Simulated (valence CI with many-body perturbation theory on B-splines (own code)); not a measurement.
**Bh57+: key properties**

Calculated by relativistic CI+MBPT: four valence electrons over a frozen Dirac-Fock core [Kr] 4d10, a basis of 7 s, 7 p, 7 d, 7 f, 4 g, 2 h functions for each j, with the one-electron correlation potential Σ1 (screened to all orders), the two-electron term Σ2, the three-electron term Σ3, Breit, model QED; selected single and double excitations, second order for the rest, scaled by the run's own slope (own B-spline code, finite nucleus).

No measured spectrum was set against this ion. As an estimate, large intervals hold to a few tenths of a per cent, small ones and those within an open d or f shell to about a per cent. The list stops below the first excitations out of the core. The start configuration was taken from a lighter ion of the sequence.

Levels are named by their leading jj configuration (3d3/2^4 stands for four electrons in 3d with j = 3/2), which in mixed levels can hold well under half, so a name can repeat and another be missing.

Rates and lifetimes use the calculated energies. Strong lines usually hold to 10 to 20 %, long lifetimes can be off by a factor of two.

Problem. What is the ground level?

Solution. (4f5/2^4) J=4, composition 40 % 4f4 3H + 35 % 4f4 5I + 10 % 4f4 1G, g = 0.789.

Problem. Name the longest-lived excited levels whose lifetime is computed, and their main decay.

Solution. (4f5/2^4) J=2 at 55340 cm⁻¹ lives 24.5 s, mostly by E2 to (4f5/2^4) J=4; (4f5/2^3 4f7/2) J=8 at 301190 cm⁻¹ lives 1.32 s, mostly by M1 to (4f5/2^3 4f7/2) J=7; (4f5/2^3 4f7/2) J=7 at 296470 cm⁻¹ lives 221 ms, mostly by M1 to (4f5/2^3 4f7/2) J=6.

Problem. How well does LS coupling describe the low levels?

Solution. Among the lowest 20 levels the leading LS term, summed over configurations, holds 39 % on average. For single configurations the figures are 39 % in LS and 97 % in jj coupling. Terms mix most in the J = 4 level at 433090 cm⁻¹, where the leading one holds 22 %.

Problem. What is the ionisation energy?

Solution. 3467.7 eV.

The run behind this needed 2.2 min of wall time on one thread of Intel Xeon at 2.3 GHz. The host was shared, so the time is rough.
